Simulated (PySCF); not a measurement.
## Basis-set dependence of PAt at HF

PySCF, UHF reference; triplet, unpaired electrons π ↑↑; De to P + At without counterpoise correction.

```
                 basis                           relativity  functions  Re (Å)  ωe (cm⁻¹)  De (eV)  μ (D)
              def2-SVP  scalar-relativistic core potentials         44   2.547        311     0.61  -0.48
cc-pV(D+d)Z/cc-pVDZ-PP  scalar-relativistic core potentials         46   2.538        319     0.65  -0.49
             def2-SVPD  scalar-relativistic core potentials         59   2.546        316     0.67  -0.53
          x2c-TZVPPall                        spin-free X2C        125   2.510        336     0.81  -0.34
```

Q: How does each smaller set differ from the one with most functions, x2c-TZVPPall?

A: def2-SVP: +3.7 pm, -7.4 % in ωe, -0.20 eV in De; cc-pV(D+d)Z/cc-pVDZ-PP: +2.8 pm, -5.1 % in ωe, -0.16 eV in De; def2-SVPD: +3.6 pm, -6.0 % in ωe, -0.14 eV in De. All at HF; the set with most functions is neither the basis-set limit nor always the best. The rows treat relativity differently, so the differences are not basis effects alone.

A positive dipole means P(−)At(+). These are scalar-relativistic numbers at best; spin–orbit coupling would shift them, the dissociation energy most. Hartree–Fock leaves out correlation, which carries a large part of most bond energies and some tenths to 1 eV of ionisation energies. The state is the lowest determinant that a PBE0 search found; another state may lie lower at other levels.
